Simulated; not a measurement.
Reactions of CH8BInSi, SMILES `[SiH3]B[CH2][InH2]`.

Gas-phase electronic energies from the program, PBE0-D4/def2-TZVP geometries. CBS: MP2 limit from def2 TZ/QZ plus the TZ coupled-cluster correction, frozen cores. This one scheme is used for every species. DFT in def2-TZVPP. def2 core potentials past Kr. For Ga, In outer-core shells are correlated without core-valence functions, which leaves a few kJ/mol of doubt a bond. Scalar relativity is left out up to krypton. One conformer a species, not always the lowest.

```json
{"reaction": "`[SiH3]B[CH2][InH2]` + `C=[CH][GaH2]` → `C=[C]([GaH2])[InH2]` + `CB[SiH3]`", "PBE0-D4 (kJ/mol)": "61"}
{"reaction": "`[SiH3]B[CH2][InH2]` + `C=CC` → `C=C[CH2][InH2]` + `CB[SiH3]`", "PBE0-D4 (kJ/mol)": "59"}
{"reaction": "`[SiH3]B[CH2][InH2]` + `N=C=CN` → `N=C=CNB[SiH3]` + `[CH3][InH2]`", "PBE0-D4 (kJ/mol)": "-87"}
{"reaction": "`[SiH3]B[CH2][InH2]` + `BS` → `BSCB[SiH3]` + `[InH3]`", "PBE0-D4 (kJ/mol)": "94"}
{"reaction": "`[SiH3]B[CH2][InH2]` + `C[SiH2]F` → `C[SiH2]B[SiH3]` + `F[CH2][InH2]`", "PBE0-D4 (kJ/mol)": "325"}
{"reaction": "`[SiH3]B[CH2][InH2]` + `OCO` → `OCOB[SiH3]` + `[CH3][InH2]`", "PBE0-D4 (kJ/mol)": "-57"}
{"reaction": "`[SiH3]B[CH2][InH2]` + `O=CO` → `O=[CH][InH2]` + `OCB[SiH3]`", "PBE0-D4 (kJ/mol)": "219"}
{"reaction": "`[SiH3]B[CH2][InH2]` + `N=C=O` → `O=C=[N][InH2]` + `CB[SiH3]`", "PBE0-D4 (kJ/mol)": "-29"}
{"reaction": "`[SiH3]B[CH2][InH2]` + `C=O` → `O=CB[SiH3]` + `[CH3][InH2]`", "PBE0-D4 (kJ/mol)": "68"}
{"reaction": "`[SiH3]B[CH2][InH2]` + `CCO` → `CC[O][InH2]` + `CB[SiH3]`", "PBE0-D4 (kJ/mol)": "18"}
```

(1) Give the CCSD(T)/CBS values in the same order. (Best estimate.)

Largest T1 diagnostic: 0.021, for `O=CB[SiH3]`.

Answers

(1) The program gave: 65, 63, -80, 109, 351, -54, 222, -29, 79, 16 kJ/mol.

Wall times of runs on species here (4 to 13 atoms): PBE0-D4/def2-TZVPP single point (26 runs), 0.35 to 7.5 s each; PBE0-D4/def2-TZVP vibrational analysis (22 runs), 4 s to 6.4 min each. They ran on 2 to 4 threads of various AMD EPYC, Arm Neoverse and Intel Xeon processors (where recorded). Some hosts were shared with other jobs. The program was a development build.
